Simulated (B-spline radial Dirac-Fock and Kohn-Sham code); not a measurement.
**Cm⁶⁺: photoemission with 300 eV photons**

System: the Cm⁶⁺ ion in the configuration [Rn] 5f4.

The run's input, task.json:

```json
{"items": [{
  "Z": 96,
  "q": 6,
  "cfg": [[1, 0, 2], [2, 0, 2], [2, 1, 6], [3, 0, 2], [3, 1, 6], [3, 2, 10], [4, 0, 2], [4, 1, 6], [4, 2, 10], [4, 3, 14], [5, 0, 2], [5, 1, 6], [5, 2, 10], [5, 3, 4], [6, 0, 2], [6, 1, 6]],
  "A": 247,
  "rrms": 5.8153,
  "do": ["binding", "quiet", "photo", "scan"],
  "hv": [21.22, 200, 213.0, 300, 600, 3400.0, 6000, 9100.0, 13000.0, 22162.9, 30600.0, 57400.0, 59318.2, 80000, 80300.0, 99500.0]
}]}
```

Command: `python xray_run.py task.json out`

Level of theory: independent-particle photoionisation in a Dirac-Hartree-Slater potential with a Latter tail, all multipoles, thresholds from Dirac-Fock ΔSCF; a radial finite-basis atomic code. The asymmetry parameter β is from the dipole term alone. Kinetic energies are from the vacuum level. Open shells are spread statistically over j, without multiplet splitting.

The last column is dσ/dΩ = σ/(4π) · [1 + β P₂(cos θ)] at θ = 90° from the polarisation vector of linearly polarised light.

| subshell | electrons | binding (eV) | kinetic (eV) | σ (kb) | β | dσ/dΩ (kb/sr) |
| --- | --- | --- | --- | --- | --- | --- |
| 5d3/2 | 4 | 219.0 | 80.99 | 107 | -0.01 | 8.54 |
| 5d5/2 | 6 | 207.8 | 92.24 | 168 | -0.60 | 17.4 |
| 5f5/2 | 1.71 | 88.10 | 211.9 | 40.1 | -0.58 | 4.11 |
| 5f7/2 | 2.29 | 86.49 | 213.5 | 60.2 | -0.47 | 5.93 |
| 6s | 2 | 137.6 | 162.4 | 25.2 | 0.70 | 1.31 |
| 6p1/2 | 2 | 110.6 | 189.4 | 22.8 | 0.14 | 1.68 |
| 6p3/2 | 4 | 94.96 | 205.0 | 69.0 | -0.03 | 5.57 |

Branching ratios of the spin-orbit partners (statistical value in brackets): 5d 1.58 (1.50), 5f 1.50 (1.33), 6p 3.03 (2.00).

Values without a named source are computed, but for edge energies of neutral atoms, which are taken from tables.
